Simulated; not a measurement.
Consider the formal exchange of groups at a C–O bond: `C=CO[Si](O)(O)O` + `[CH3][GeH2][F]` → `C=C[CH2][GeH2][F]` + orthosilicic acid.

Isolated molecules relaxed with PBE0-D4/def2-TZVP; ΔE leaves out vibrations. CCSD(T)/CBS adds triple-zeta CCSD(T) − MP2 to the extrapolated MP2 energy (def2 sets, frozen cores). This one scheme is used for every species. For Ge outer-core shells are correlated without core-valence functions, which leaves a few kJ/mol of doubt a bond. Scalar relativity is left out up to krypton. One conformer a species, not always the lowest.

```csv
level,ΔE (kJ/mol)
CCSD(T)/def2-TZVPP,-34.1
CCSD/CBS(def2),-37.0
```

Problem. What does CCSD(T)/CBS give? (An estimate is asked.)

Solution. The program gave: -36.9 kJ/mol. The listed levels differ from it by 2.8, -0.1 kJ/mol.

Largest T1 diagnostic among the species: 0.012.

In def2-TZVPP, CCSD(T) changes the Hartree–Fock value by −7.8 kJ/mol (the triples alone add +0.1 kJ/mol) and MP2 changes it by −13.3 kJ/mol.

CCSD(T)/CBS has its own doubt, a few kJ/mol and more with outer-core shells, so smaller differences from it don't rank the levels.

Wall-clock times of runs on species here: PBE0-D4/def2-TZVP vibrational analysis (3 runs), 66 s to 4.1 min each. They ran on 2 to 4 threads of Arm Neoverse V1 (where recorded). Some shared hosts; development build.
